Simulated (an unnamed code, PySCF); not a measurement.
System: CH$_{3}$BFO, net charge 0, doublet state. It need not be the lowest isomer of its formula. 
Coordinates optimised at B3LYP-D3(BJ)/def2-TZVP (unnamed code):
SMILES: CO[B]F
```xyz
7

B      0.8706     0.0741    -0.5469
F      1.3337     0.5754     0.5946
O     -0.3754    -0.3452    -0.7356
C     -1.3966    -0.3106     0.2827
H     -1.0102     0.1009     1.2143
H     -2.2165     0.3038    -0.0847
H     -1.7469    -1.3288     0.4416
```
Charge 0, spin multiplicity 2.

Dipole moments at this geometry, in debye (magnitudes).

```
level                 program  dipole (D)
--------------------  -------  ----------
HF/def2-TZVPD           PySCF         ___
SVWN5/def2-TZVPD      unnamed        2.24
revPBE/def2-TZVPD     unnamed        2.14
PBE0/def2-TZVPD         PySCF        2.16
r2SCAN0/def2-TZVPD    unnamed        2.11
M06-2X/def2-TZVPD       PySCF        2.09
HSE06/def2-TZVPD      unnamed        2.15
CAM-B3LYP/def2-TZVPD  unnamed        2.18
CCSD(T)/aug-cc-pVDZ   unnamed         ___
```

Problem. Some entries are withheld; supply them.

Solution. 
- HF/def2-TZVPD, dipole (D): 2.08
- CCSD(T)/aug-cc-pVDZ, dipole (D): 2.18
